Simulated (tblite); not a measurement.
A geometry optimisation, step by step.

Compound: C5H4OS2.
Bonds: O1–C2, C2–C3 (double), C3–S4, S4–C5, C5–C6 (double), C6–C7, C7–S8 (double), C2–C7. Hydrogens: H9 on O1; H10 on C3; H11 on C5; H12 on C6.

Computed with GFN2-xTB (tblite), gas phase: L-BFGS steps from a force-field or distance-geometry start until the largest atomic force falls under 0.01 eV/Å. 12 of its 21 geometries are shown.

Step 0: E = -632.8670 eV, largest atomic force 2.650 eV/Å
```
atom  x, y, z in Å  |  force x, y, z in eV/Å
O1      2.405    0.143   -0.488   -1.983   0.014   0.402
C2      1.042   -0.122   -0.300    0.932   2.322   0.872
C3      0.585   -1.323   -0.662   -0.181  -0.623  -0.301
S4     -1.039   -1.887   -0.540    0.057  -0.018   0.031
C5     -1.820   -0.547    0.198   -0.682  -0.244  -0.046
C6     -1.256    0.613    0.528    2.352   1.074  -0.058
C7      0.187    0.935    0.329   -0.520  -0.420  -0.077
S8      0.822    2.439    0.801   -0.422  -1.495  -0.524
H9      2.550    1.051   -0.152   -0.027  -0.113  -0.040
H10     1.278   -2.019   -1.104   -0.050  -0.159  -0.034
H11    -2.885   -0.669    0.381    0.258  -0.265  -0.134
H12    -1.868    1.385    0.984    0.266  -0.072  -0.091
```

Step 2: E = -633.0888 eV, largest atomic force 0.740 eV/Å
```
atom  x, y, z in Å  |  force x, y, z in eV/Å
O1      2.356    0.149   -0.476   -0.229   0.254   0.134
C2      1.049   -0.086   -0.283   -0.674  -0.283   0.115
C3      0.587   -1.316   -0.663    0.101   0.244   0.012
S4     -1.038   -1.886   -0.538    0.103   0.258   0.119
C5     -1.823   -0.539    0.199    0.225   0.192  -0.046
C6     -1.208    0.625    0.523   -0.253  -0.107   0.037
C7      0.177    0.923    0.326    0.154  -0.217  -0.116
S8      0.813    2.401    0.787    0.044  -0.355  -0.166
H9      2.550    1.049   -0.153   -0.045   0.132   0.063
H10     1.277   -2.025   -1.106   -0.166   0.112   0.090
H11    -2.881   -0.677    0.378    0.172  -0.084  -0.054
H12    -1.857    1.383    0.981    0.567  -0.146  -0.188
```

Step 4: E = -633.1240 eV, largest atomic force 0.279 eV/Å
```
atom  x, y, z in Å  |  force x, y, z in eV/Å
O1      2.335    0.159   -0.468    0.031   0.071   0.020
C2      1.030   -0.088   -0.275    0.058  -0.064  -0.024
C3      0.587   -1.310   -0.664   -0.162  -0.187  -0.058
S4     -1.034   -1.875   -0.533    0.008   0.008   0.021
C5     -1.816   -0.531    0.197   -0.082  -0.198  -0.092
C6     -1.205    0.622    0.522   -0.045   0.017   0.015
C7      0.176    0.912    0.322   -0.118  -0.038   0.037
S8      0.815    2.380    0.778    0.167   0.022  -0.040
H9      2.547    1.056   -0.150   -0.158   0.172   0.103
H10     1.270   -2.021   -1.102   -0.048   0.066   0.035
H11    -2.872   -0.683    0.374    0.127  -0.037  -0.037
H12    -1.831    1.379    0.974    0.222   0.168   0.020
```

Step 5: E = -633.1312 eV, largest atomic force 0.256 eV/Å
```
atom  x, y, z in Å  |  force x, y, z in eV/Å
O1      2.330    0.164   -0.465    0.053   0.037   0.008
C2      1.026   -0.092   -0.274    0.127   0.044  -0.016
C3      0.583   -1.312   -0.665   -0.046  -0.068  -0.019
S4     -1.032   -1.872   -0.531   -0.106  -0.179  -0.038
C5     -1.816   -0.533    0.194   -0.004  -0.063  -0.035
C6     -1.205    0.620    0.522   -0.011  -0.030  -0.016
C7      0.172    0.908    0.322    0.019   0.004   0.022
S8      0.820    2.374    0.774    0.129   0.010  -0.034
H9      2.542    1.062   -0.146   -0.210   0.114   0.091
H10     1.267   -2.018   -1.101    0.016  -0.031  -0.023
H11    -2.866   -0.685    0.373   -0.039  -0.058  -0.015
H12    -1.818    1.383    0.972    0.073   0.221   0.074
```

Step 7: E = -633.1429 eV, largest atomic force 0.231 eV/Å
```
atom  x, y, z in Å  |  force x, y, z in eV/Å
O1      2.325    0.175   -0.460    0.036   0.020   0.012
C2      1.025   -0.097   -0.274    0.040   0.021  -0.022
C3      0.575   -1.316   -0.667    0.126   0.090   0.030
S4     -1.036   -1.880   -0.531   -0.065  -0.164  -0.056
C5     -1.815   -0.539    0.188    0.022   0.133   0.072
C6     -1.207    0.617    0.521    0.069   0.032  -0.008
C7      0.169    0.902    0.323    0.149   0.020  -0.022
S8      0.836    2.366    0.766    0.030  -0.036  -0.021
H9      2.518    1.080   -0.134   -0.226   0.002   0.048
H10     1.264   -2.017   -1.100    0.056  -0.120  -0.075
H11    -2.861   -0.693    0.369   -0.181  -0.053   0.008
H12    -1.792    1.402    0.974   -0.055   0.056   0.033
```

Step 9: E = -633.1500 eV, largest atomic force 0.154 eV/Å
```
atom  x, y, z in Å  |  force x, y, z in eV/Å
O1      2.325    0.183   -0.456   -0.004  -0.001   0.009
C2      1.027   -0.100   -0.276    0.002  -0.041  -0.027
C3      0.575   -1.319   -0.669    0.082  -0.038  -0.010
S4     -1.040   -1.890   -0.533    0.064   0.136   0.032
C5     -1.816   -0.539    0.187   -0.009   0.088   0.070
C6     -1.205    0.619    0.521    0.041   0.016   0.000
C7      0.174    0.899    0.322    0.046  -0.008  -0.031
S8      0.849    2.360    0.760    0.006  -0.003   0.003
H9      2.491    1.092   -0.123   -0.145  -0.004   0.028
H10     1.264   -2.022   -1.103    0.014  -0.069  -0.045
H11    -2.865   -0.701    0.366   -0.046   0.017   0.002
H12    -1.778    1.417    0.977   -0.052  -0.093  -0.031
```

Step 11: E = -633.1546 eV, largest atomic force 0.191 eV/Å
```
atom  x, y, z in Å  |  force x, y, z in eV/Å
O1      2.326    0.186   -0.454   -0.008   0.002   0.003
C2      1.030   -0.104   -0.279    0.029  -0.022  -0.007
C3      0.582   -1.323   -0.670   -0.014  -0.113  -0.038
S4     -1.039   -1.887   -0.532    0.048   0.175   0.058
C5     -1.818   -0.533    0.192    0.011  -0.029  -0.002
C6     -1.200    0.622    0.521   -0.034  -0.024   0.005
C7      0.180    0.897    0.320   -0.065  -0.026  -0.012
S8      0.857    2.357    0.757    0.015   0.004   0.002
H9      2.464    1.099   -0.115   -0.035   0.036   0.021
H10     1.266   -2.031   -1.108   -0.020  -0.017  -0.008
H11    -2.871   -0.703    0.365    0.097   0.076   0.001
H12    -1.775    1.418    0.976   -0.024  -0.062  -0.024
```

Step 13: E = -633.1567 eV, largest atomic force 0.085 eV/Å
```
atom  x, y, z in Å  |  force x, y, z in eV/Å
O1      2.325    0.189   -0.452    0.002   0.019   0.005
C2      1.032   -0.108   -0.281    0.012   0.000   0.005
C3      0.585   -1.328   -0.672   -0.005  -0.015  -0.010
S4     -1.037   -1.878   -0.529   -0.009  -0.022  -0.004
C5     -1.818   -0.531    0.195    0.036  -0.020  -0.018
C6     -1.199    0.623    0.521   -0.020  -0.001   0.007
C7      0.181    0.894    0.318   -0.028  -0.013  -0.001
S8      0.861    2.355    0.755   -0.002  -0.025  -0.010
H9      2.448    1.104   -0.109    0.011   0.030   0.010
H10     1.266   -2.037   -1.112   -0.017  -0.024  -0.006
H11    -2.870   -0.701    0.365    0.055   0.064   0.013
H12    -1.774    1.417    0.975   -0.036   0.005   0.008
```

Step 15: E = -633.1574 eV, largest atomic force 0.077 eV/Å
```
atom  x, y, z in Å  |  force x, y, z in eV/Å
O1      2.325    0.191   -0.451   -0.003   0.020   0.009
C2      1.033   -0.109   -0.281   -0.012  -0.004   0.001
C3      0.586   -1.329   -0.673    0.014   0.028   0.005
S4     -1.036   -1.877   -0.529   -0.005  -0.072  -0.026
C5     -1.815   -0.532    0.194    0.020   0.015  -0.002
C6     -1.200    0.623    0.522    0.015   0.013   0.000
C7      0.179    0.892    0.317    0.024   0.001   0.002
S8      0.862    2.352    0.754   -0.005  -0.014  -0.006
H9      2.446    1.107   -0.108    0.004   0.009   0.002
H10     1.264   -2.040   -1.113   -0.009  -0.024  -0.007
H11    -2.866   -0.696    0.366   -0.016   0.024   0.015
H12    -1.777    1.416    0.975   -0.028   0.005   0.007
```

Step 16: E = -633.1576 eV, largest atomic force 0.048 eV/Å
```
atom  x, y, z in Å  |  force x, y, z in eV/Å
O1      2.325    0.193   -0.451   -0.006   0.013   0.007
C2      1.033   -0.110   -0.281   -0.014  -0.004  -0.002
C3      0.587   -1.330   -0.673    0.010   0.020   0.004
S4     -1.036   -1.879   -0.529    0.002  -0.045  -0.017
C5     -1.814   -0.532    0.194    0.004   0.013   0.001
C6     -1.200    0.623    0.522    0.019   0.006  -0.004
C7      0.179    0.892    0.317    0.027   0.005   0.005
S8      0.862    2.351    0.753    0.000   0.002  -0.001
H9      2.444    1.109   -0.107    0.001   0.003   0.001
H10     1.264   -2.042   -1.114   -0.006  -0.013  -0.004
H11    -2.865   -0.693    0.367   -0.026   0.007   0.010
H12    -1.779    1.416    0.975   -0.011  -0.005   0.000
```

Step 18: E = -633.1577 eV, largest atomic force 0.015 eV/Å
```
atom  x, y, z in Å  |  force x, y, z in eV/Å
O1      2.325    0.194   -0.450   -0.003   0.002   0.002
C2      1.033   -0.110   -0.281   -0.002   0.001   0.000
C3      0.587   -1.330   -0.673   -0.004  -0.002  -0.002
S4     -1.036   -1.880   -0.530    0.001   0.002   0.002
C5     -1.813   -0.532    0.194   -0.004  -0.004  -0.003
C6     -1.199    0.624    0.522    0.005  -0.007  -0.005
C7      0.180    0.892    0.317    0.004   0.004   0.005
S8      0.863    2.351    0.753    0.005   0.010   0.002
H9      2.444    1.110   -0.106    0.001   0.004   0.001
H10     1.263   -2.043   -1.115   -0.005  -0.001   0.000
H11    -2.865   -0.691    0.367   -0.004   0.003   0.003
H12    -1.780    1.415    0.975    0.005  -0.012  -0.007
```

Step 20: E = -633.1578 eV, largest atomic force 0.008 eV/Å
```
atom  x, y, z in Å  |  force x, y, z in eV/Å
O1      2.325    0.194   -0.450    0.003  -0.001  -0.002
C2      1.033   -0.110   -0.281    0.005   0.003   0.002
C3      0.587   -1.330   -0.673   -0.004  -0.001   0.000
S4     -1.036   -1.881   -0.530   -0.004   0.006   0.004
C5     -1.813   -0.532    0.193   -0.001  -0.005  -0.003
C6     -1.199    0.623    0.522   -0.001  -0.005  -0.001
C7      0.180    0.892    0.318   -0.004   0.000   0.001
S8      0.863    2.352    0.753    0.001   0.001   0.000
H9      2.443    1.110   -0.106   -0.001   0.002   0.001
H10     1.263   -2.043   -1.115   -0.004   0.002   0.001
H11    -2.865   -0.691    0.368    0.006   0.003   0.000
H12    -1.780    1.415    0.975    0.003  -0.005  -0.004
```

**Question.** Summarise the path.

**Answer.** The energy falls by 6.70 kcal/mol from step 0 to step 20; nine tenths of that is first reached at step 5. It falls at every step. The largest force goes from 2.650 to 0.008 eV/Å. Among the bonds C6–C7 changes most, from 1.491 to 1.420 Å; the atoms move by 0.069 Å rms after alignment.

**Question.** Follow the three bonds and two angles with the largest change from start to end.

**Answer.** 
```tsv
step	E above end (kcal/mol)	largest force (eV/Å)	C6–C7 (Å)	O1–C2 (Å)	C2–C7 (Å)	C6–C5–H11 (°)	C2–C7–S8 (°)
0	6.70	2.650	1.491	1.401	1.499	118.1	121.8
1	3.02	1.354	1.447	1.356	1.478	119.5	120.0
2	1.59	0.740	1.431	1.343	1.466	120.9	119.8
3	1.00	0.377	1.428	1.343	1.448	121.4	120.0
4	0.78	0.279	1.425	1.342	1.444	121.6	119.8
5	0.61	0.256	1.421	1.342	1.443	121.5	119.5
6	0.50	0.265	1.421	1.342	1.444	121.5	119.2
7	0.34	0.231	1.420	1.341	1.444	121.4	118.7
8	0.24	0.194	1.421	1.341	1.443	121.6	118.4
9	0.18	0.154	1.421	1.341	1.443	121.9	118.4
10	0.13	0.223	1.422	1.340	1.443	122.3	118.4
11	0.07	0.191	1.422	1.339	1.443	122.7	118.5
12	0.04	0.126	1.421	1.338	1.444	123.0	118.4
13	0.02	0.085	1.421	1.338	1.445	122.9	118.3
14	0.02	0.067	1.420	1.338	1.445	122.7	118.3
15	0.01	0.077	1.420	1.338	1.446	122.4	118.2
16	0.00	0.048	1.419	1.338	1.446	122.2	118.1
17	0.00	0.016	1.419	1.338	1.446	122.1	118.2
18	0.00	0.015	1.420	1.338	1.446	122.1	118.2
19	0.00	0.012	1.419	1.338	1.446	122.1	118.2
20	0.00	0.008	1.420	1.338	1.446	122.1	118.2
```

Run on an Arm Neoverse N1 with one thread, no GPU, on a shared host.
